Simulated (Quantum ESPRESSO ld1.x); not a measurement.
Q: All-electron atom: U in [Rn] 5f3 6d1 7s2 (the NIST ground configuration). Method: scalar-relativistic Kohn-Sham, BLYP, spin-unpolarised, spherical densities, point nucleus; computed with ld1.x of Quantum ESPRESSO 7.5. Some entries of the table are withheld. Estimate them.

orbital  occ.  eigenvalue (eV)  <r> (bohr)
1s          2          -116120     0.01363
2s          2         -21711.4         (1)
2p          6         -18024.6     0.05340
3s          2         -5481.32      0.1478
3p          6         -4458.54      0.1521
3d         10         -3574.48      0.1383
4s          2         -1396.40      0.3201
4p          6         -1062.52      0.3450
4d         10         -727.559      0.3581
4f         14         -372.484      0.3546
5s          2         -310.083      0.6667
5p          6         -206.926      0.7512
5d         10         -98.6860      0.8833
6s          2         -47.6682       1.470
6p          6         -23.0145       1.822
7s          2          -4.0972       4.069
5f          3              (2)       1.503
6d          1              (3)       3.308

A: 
(1) 2s <r> (bohr): 0.05726
(2) 5f eigenvalue (eV): -3.1046
(3) 6d eigenvalue (eV): -2.1632

Run time: the run behind this took 1.6 s of wall time on one thread (processor not recorded).
